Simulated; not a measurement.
A set of 12 reactions (ligand exchange), with CCSD(T)/CBS values in kJ/mol:

```csv
reaction,ΔE
`[AlH2][SiH2][GeH3]` + `[F][Al]([F])[SH]` → `[F][Al]([F])[S][AlH2]` + `[SiH3][GeH3]`,-137.6
`S[SiH2][SnH3]` + `[AlH2][SH]` → `[AlH2][S][SnH3]` + `[SiH3]S`,-42.0
`[AlH2]/[N]=C\[SiH3]` + `N[Si](N)(O)O` → `N[Si](N)(O)O[SiH3]` + `C=[N][AlH2]`,-118.0
`N[SiH]([SiH3])[SiH3]` + `BO` → `BO[SiH](N)[SiH3]` + SiH₄,-101.8
`BC(=C)C` + `C=N` → `BN=C` + `C=CC`,-96.0
`C[CH](C)[SnH3]` + `CSS` → `CS[S][SnH3]` + `CCC`,-90.2
`[OH][SnH3]` + `C[SiH2]N` → `C[SiH2][NH][SnH3]` + H₂O,3.3
`NBF` + `[OH][AlH][SH]` → `[OH][AlH][S]BF` + NH₃,39.3
`BS[SiH3]` + `BN[SiH2]Cl` → `BN([SiH3])[SiH2]Cl` + `BS`,7.5
`[NH2][AlH][O][SiH2][SiH3]` + `BNC=C` → `BN(C=C)[SiH2][SiH3]` + `[NH2][AlH][OH]`,74.4
`OC(O)[SiH3]` + `CCCO` → `CCCO[SiH3]` + `OCO`,-118.5
`C/[C]([AlH2])=C\[SiH3]` + `N[SiH2]S` → `[SiH3]N[SiH2]S` + `C=[C](C)[AlH2]`,-64.3
```

Calculated with an electronic-structure code (gas phase, PBE0-D4/def2-TZVP geometries, no zero-point term in ΔE). CCSD(T)/CBS adds triple-zeta CCSD(T) − MP2 to the extrapolated MP2 energy (def2 sets, frozen cores). This one scheme is used for every species. Double bonds are as drawn, so ΔE can hold a change between cis and trans. DFT in def2-TZVPP. Elements past krypton have def2 core potentials. For Ge, Sn outer-core shells are correlated without core-valence functions, which leaves a few kJ/mol of doubt a bond. Scalar relativity is left out up to krypton. One conformer a species, not always the lowest. Close contacts that the SMILES don't draw, and that count in the energies: Al···F 1.99 Å in `[F][Al]([F])[S][AlH2]`; F···Al 2.04 Å in `[OH][AlH][S]BF`.

Q: Give the mean, mean absolute and largest difference (level minus CCSD(T)/CBS, kJ/mol) for: PBE-D4, r2SCAN-D4, PBE0-D4, ωB97X-V, ωB97M-V, B2PLYP, MP2/def2-TZVPP, SCS-MP2/def2-TZVPP, CCSD(T)/def2-TZVPP, HF/def2-QZVPP, MP2/def2-QZVPP, SCS-MP2/def2-QZVPP, HF/CBS(def2), MP2/CBS(def2). (Best estimate.)

A: the program gave:
```
             level  mean  mean absolute  largest
            PBE-D4   7.7           11.7     24.1
         r2SCAN-D4   1.7            5.8    -17.9
           PBE0-D4   5.1            7.8     17.7
           ωB97X-V   2.1            2.7      9.3
           ωB97M-V   0.4            3.2      7.5
            B2PLYP   1.6            5.5     13.3
    MP2/def2-TZVPP  -2.4            3.2     -6.7
SCS-MP2/def2-TZVPP  -1.9            4.8    -10.1
CCSD(T)/def2-TZVPP   0.8            1.9      5.2
     HF/def2-QZVPP  -1.6           16.7     32.1
    MP2/def2-QZVPP  -3.1            3.3     -8.9
SCS-MP2/def2-QZVPP  -2.5            4.6    -10.0
      HF/CBS(def2)  -1.7           16.8     31.9
     MP2/CBS(def2)  -3.2            3.4    -10.1
```

The largest T1 diagnostic in the set is 0.016, for `BN=C` (customary mark 0.02).

CCSD(T)/CBS is a level of theory with its own doubt, and the functionals carry their triple-zeta basis error, so these figures describe this set and don't rank the functionals.

Wall-clock times of runs on species here (3 to 16 atoms): PBE-D4/def2-TZVPP single point (48 runs), 0.25 to 13 s each on 2 to 4 threads, plus one NVIDIA H100 GPU for 2 of the runs; r2SCAN-D4/def2-TZVPP single point (48 runs), 0.45 to 12 s each on 2 to 4 threads, plus one NVIDIA H100 GPU for 2 of the runs; wB97X-V/def2-TZVPP single point (48 runs), 0.5 to 14 s each on 2 to 4 threads, plus one NVIDIA H100 GPU for 2 of the runs; CCSD(T)/def2-QZVPP single point (11 runs), 1.4 s to 2.8 min each on 2 to 4 threads, plus one NVIDIA H100 GPU for 2 of the runs; MP2/def2-QZVPP single point (37 runs), 4.7 to 33 s each on 2 to 4 threads, plus one NVIDIA H100 GPU for 2 of the runs; PBE0-D4/def2-TZVP vibrational analysis (40 runs), 0.8 s to 3.1 min each on 2 to 4 threads, plus one NVIDIA H100 GPU for one of the runs. They ran on various AMD EPYC, Arm Neoverse and Intel Xeon processors (where recorded). Some hosts and some GPUs were shared, and the program was a development build.
